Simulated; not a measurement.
## metal phthalocyanines: computed trends

15 gas-phase species were relaxed and their properties computed with B3LYP-D3(BJ)/def2-SVP // PBE-D3(BJ)/def2-SVP. The level after // gave the geometry. B3LYP has the VWN-RPA correlation part, as in Gaussian.

Orbital energies are measured against the vacuum level. The ionisation energy is E(N − 1) − E(N) at the parent's geometry. The electron affinity is E(N) − E(N + 1) at the parent's geometry. Of species computed in several spin states the table holds the lowest at the first level. In the def2 sets, heavy atoms carry core potentials.

A: Co phthalocyanine, multiplicity 2 (57 atoms, charge 0, multiplicity 2)
B: Ni phthalocyanine (57 atoms, charge 0, multiplicity 1)
C: Cu phthalocyanine (57 atoms, charge 0, multiplicity 2)
D: Zn phthalocyanine (57 atoms, charge 0, multiplicity 1)
E: Cr phthalocyanine (57 atoms, charge 0, multiplicity 5)
F: Mg phthalocyanine (57 atoms, charge 0, multiplicity 1)
G: Pd phthalocyanine (57 atoms, charge 0, multiplicity 1)
H: Pt phthalocyanine (57 atoms, charge 0, multiplicity 1)
I: vanadyl phthalocyanine (58 atoms, charge 0, multiplicity 2)
J: titanyl phthalocyanine (58 atoms, charge 0, multiplicity 1)
K: chloroaluminium phthalocyanine (58 atoms, charge 0, multiplicity 1)
L: chlorogallium phthalocyanine (58 atoms, charge 0, multiplicity 1)
M: tin(II) phthalocyanine (57 atoms, charge 0, multiplicity 1)
N: hexadecafluoro Cu phthalocyanine (57 atoms, charge 0, multiplicity 2)
O: hexadecafluoro Zn phthalocyanine (57 atoms, charge 0, multiplicity 1)

| species | HOMO (eV) | LUMO (eV) | HOMO–LUMO gap (eV) | vertical ionisation energy (Delta-SCF) (eV) | vertical electron affinity (Delta-SCF) (eV) | mean distance from the central atom to its bonded neighbours (Å) | dipole moment (D) |
|---|---|---|---|---|---|---|---|
| A | – | – | – | – | – | 1.927 | 0.00 |
| B | -5.19 | -2.98 | 2.22 | 6.26 | 1.88 | 1.923 | 0.00 |
| C | – | – | – | – | – | 1.977 | 0.00 |
| D | -5.18 | -3.01 | 2.18 | 6.24 | 1.92 | 2.007 | 0.00 |
| E | – | – | – | – | – | 1.983 | 0.00 |
| F | -5.17 | -3.03 | 2.14 | 6.23 | 1.94 | 2.019 | 0.00 |
| G | -5.28 | -3.00 | 2.28 | 6.33 | 1.91 | 1.993 | 0.00 |
| H | -5.32 | -2.99 | 2.33 | 6.37 | 1.89 | 1.998 | 0.00 |
| I | – | – | – | – | – | 1.956 | 2.37 |
| J | -5.35 | -3.23 | 2.13 | 6.41 | 2.14 | 1.996 | 3.04 |
| K | -5.33 | -3.23 | 2.10 | 6.39 | 2.14 | 2.031 | 3.13 |
| L | -5.35 | -3.24 | 2.11 | 6.41 | 2.16 | 2.069 | 3.13 |
| M | -5.20 | -3.10 | 2.09 | 6.25 | 2.02 | 2.312 | 0.35 |
| N | – | – | – | – | – | 1.979 | 0.00 |
| O | -5.94 | -3.88 | 2.07 | 6.99 | 2.79 | 2.010 | 0.00 |

The HOMO runs from -5.94 eV (O) to -5.17 eV (F), a spread of 0.77 eV. The LUMO runs from -3.88 eV (O) to -2.98 eV (B), a spread of 0.90 eV. The HOMO–LUMO gap runs from 2.07 eV (O) to 2.33 eV (H), a spread of 0.26 eV. The vertical ionisation energy (Delta-SCF) runs from 6.23 eV (F) to 6.99 eV (O), a spread of 0.76 eV. The vertical electron affinity (Delta-SCF) runs from 1.88 eV (B) to 2.79 eV (O), a spread of 0.91 eV. The vertical ionisation energy (Delta-SCF) plus ε(HOMO) averages 1.06 eV, a measure of how far orbital energies of this functional are from removal energies. The fundamental gap (ionisation energy minus electron affinity) exceeds the orbital gap by 2.14 eV on average.

PBE-D3(BJ)/def2-SVP minus the first level at the same geometries, species by species (eV):

```json
[
 {"species": "A", "HOMO–LUMO gap": "–", "vertical ionisation energy (Delta-SCF)": "–", "vertical electron affinity (Delta-SCF)": "–"},
 {"species": "B", "HOMO–LUMO gap": "-0.73", "vertical ionisation energy (Delta-SCF)": "0.10", "vertical electron affinity (Delta-SCF)": "0.04"},
 {"species": "C", "HOMO–LUMO gap": "–", "vertical ionisation energy (Delta-SCF)": "–", "vertical electron affinity (Delta-SCF)": "–"},
 {"species": "D", "HOMO–LUMO gap": "-0.73", "vertical ionisation energy (Delta-SCF)": "0.10", "vertical electron affinity (Delta-SCF)": "0.05"},
 {"species": "E", "HOMO–LUMO gap": "–", "vertical ionisation energy (Delta-SCF)": "–", "vertical electron affinity (Delta-SCF)": "–"},
 {"species": "F", "HOMO–LUMO gap": "-0.72", "vertical ionisation energy (Delta-SCF)": "0.10", "vertical electron affinity (Delta-SCF)": "0.05"},
 {"species": "G", "HOMO–LUMO gap": "-0.74", "vertical ionisation energy (Delta-SCF)": "0.08", "vertical electron affinity (Delta-SCF)": "0.05"},
 {"species": "H", "HOMO–LUMO gap": "-0.76", "vertical ionisation energy (Delta-SCF)": "0.07", "vertical electron affinity (Delta-SCF)": "0.05"},
 {"species": "I", "HOMO–LUMO gap": "–", "vertical ionisation energy (Delta-SCF)": "–", "vertical electron affinity (Delta-SCF)": "–"},
 {"species": "J", "HOMO–LUMO gap": "-0.72", "vertical ionisation energy (Delta-SCF)": "0.08", "vertical electron affinity (Delta-SCF)": "0.03"},
 {"species": "K", "HOMO–LUMO gap": "-0.71", "vertical ionisation energy (Delta-SCF)": "0.09", "vertical electron affinity (Delta-SCF)": "0.03"},
 {"species": "L", "HOMO–LUMO gap": "-0.72", "vertical ionisation energy (Delta-SCF)": "0.08", "vertical electron affinity (Delta-SCF)": "0.03"},
 {"species": "M", "HOMO–LUMO gap": "-0.72", "vertical ionisation energy (Delta-SCF)": "0.10", "vertical electron affinity (Delta-SCF)": "0.04"},
 {"species": "N", "HOMO–LUMO gap": "–", "vertical ionisation energy (Delta-SCF)": "–", "vertical electron affinity (Delta-SCF)": "–"},
 {"species": "O", "HOMO–LUMO gap": "-0.76", "vertical ionisation energy (Delta-SCF)": "-0.20", "vertical electron affinity (Delta-SCF)": "-0.16"}
]
```

The mean shift of the HOMO–LUMO gap is -0.73 eV. The mean shift of the vertical ionisation energy (Delta-SCF) is 0.06 eV. The mean shift of the vertical electron affinity (Delta-SCF) is 0.02 eV. Orbital gaps move far more with the share of exact exchange than differences of total energies do.

Limits: lone species in the gas phase, one start for each with no search for lower structures at the DFT level, an assumed multiplicity for some, no frequency check at the DFT level, no zero-point, thermal or spin–orbit terms unless named. A film or a solvent narrows the gap between ionisation and affinity. Members left out of the table because their bonds changed, their electronic state was unstable or doubtful, or their runs didn't finish: 2.

Codes: unnamed code.
